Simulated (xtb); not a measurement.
xtb was given this input:
```
$ xtb mol.xyz --gfn 0 --chrg -1 --uhf 1 --alpb dmf --json

# file mol.xyz
5

I     -1.01498190     2.44307870    -0.83070020
Ge    -0.00000000    -0.00000000    -0.00000000
I     -1.89317457    -1.98061983    -0.42652050
I      0.61477469     0.12473657     2.70099564
I      2.29338179    -0.58719544    -1.44377495
```

Task: Predict the total energy from GFN0-xTB with ALPB(dmf) in xtb 6.7.1.

Result: -17.7222 Eh. xtb reports a solvation free energy of zero for this run, which is unphysical for an anion in DMF, so the energy shouldn't be used to judge solvation.

Task: What partial charges in atom order does GFN0-xTB with ALPB(dmf) give?

Result: I1 -0.37, Ge2 0.49, I3 -0.37, I4 -0.37, I5 -0.37
